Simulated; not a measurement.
Two members of one family (Series SnH3X), computed with an electronic-structure code in the gas phase; def2 core potentials for Sn, no spin–orbit coupling. The two geometries come from different levels. Binding counts from free atoms in the multiplicity of their measured ground term, without zero-point energy. The structures are stationary points that may keep the symmetry of their start.

First: Sn(NCS)H3 (singlet, charge 0, PBE0-D4/def2-SVP geometry).

```xyz
7

Sn   -0.609    0.900   -0.612
N     0.375   -0.580    0.381
C     0.964   -1.430    0.970
S     1.746   -2.564    1.753
H    -1.250    1.906    0.605
H    -1.804    0.103   -1.530
H     0.578    1.664   -1.567
```

```
                level  HOMO (eV)  LUMO (eV)  gap (eV)  binding per atom (eV)
LDA (SPW92)/def2-TZVP      -6.01      -1.72      4.28                   3.97
      PBE-D4/def2-SVP      -5.68      -1.24      4.44                   3.48
     PBE0-D4/def2-SVP      -6.84      -0.48      6.36                   3.35
    PBE0-D4/def2-TZVP      -6.96      -0.77      6.19                   3.36
   BHLYP-D4/def2-TZVP      -7.92      -0.10      7.82                   3.20
```

Second: Sn(NCO)H3 (singlet, charge 0, r2SCAN-D4/def2-SVP geometry).

| atom | x (Å) | y (Å) | z (Å) |
| --- | --- | --- | --- |
| Sn1 | -0.0698 | 0.9354 | -0.6881 |
| N2 | -0.2812 | -0.7223 | 0.4696 |
| C3 | 0.0759 | -1.6230 | 1.1850 |
| O4 | 0.3704 | -2.5206 | 1.8883 |
| H5 | 0.6984 | 2.1101 | 0.2845 |
| H6 | -1.6661 | 1.3561 | -1.1080 |
| H7 | 0.8723 | 0.4643 | -2.0313 |

Question: What does the change do? Estimate second minus first.

Answer: 
| level | Δ HOMO (eV) | Δ LUMO (eV) | Δ gap (eV) | Δ binding per atom (eV) |
| --- | --- | --- | --- | --- |
| LDA (SPW92)/def2-TZVP | -0.95 | 0.02 | 0.96 | 0.39 |
| PBE-D4/def2-SVP | -0.87 | 0.07 | 0.94 | 0.36 |
| PBE0-D4/def2-SVP | -1.15 | 0.09 | 1.24 | 0.33 |
| PBE0-D4/def2-TZVP | -1.17 | 0.06 | 1.23 | 0.31 |
| BHLYP-D4/def2-TZVP | -1.50 | 0.07 | 1.57 | 0.28 |

Cost: 16 timed runs behind this (inputs of 7 atoms) took 0.81 to 36 s of wall time each (median 2.6 s), on 2 to 4 threads of AMD EPYC 7R13 or Intel Xeon at 2.5 GHz. For example: PBE-D4/def2-SVP single point (2 runs), 0.81 to 0.95 s each on 2 to 4 threads; BHLYP-D4/def2-TZVP single point (2 runs), 2.2 to 3.1 s each on 2 to 4 threads; PBE0-D4/def2-TZVP single point (6 runs), 2.1 to 36 s each on 2 to 4 threads; r2SCAN-D4/def2-SVP relaxation, 32 s on 2 threads. The times give a sense of scale, and aren't a controlled comparison. The hosts were shared, and the program was a development build.
